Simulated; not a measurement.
Input:

Input:
```yaml
crystal:
  periodic: [false, false, false]
  atoms:
    - {symbol: S, position_ang: [0.00772624, -0.71426207, 0.01342400]}
    - {symbol: S, position_ang: [1.69691910, 0.37510159, -0.02943034]}
    - {symbol: S, position_ang: [-1.70464534, 0.33916048, 0.01600634]}
basis:
  gaussian:
    orbitals: cc-pVTZ
total_charge: -1
magnetization: {spin_polarized: true, initial_magnetization: 1}
correlation: {method: ccsd_t, electrons: outside_noble_gas}
```

Task: What final total energy does it print?

Result: -1193.26999 Eh (CCSD(T)/cc-pVTZ). The basis has 102 functions.
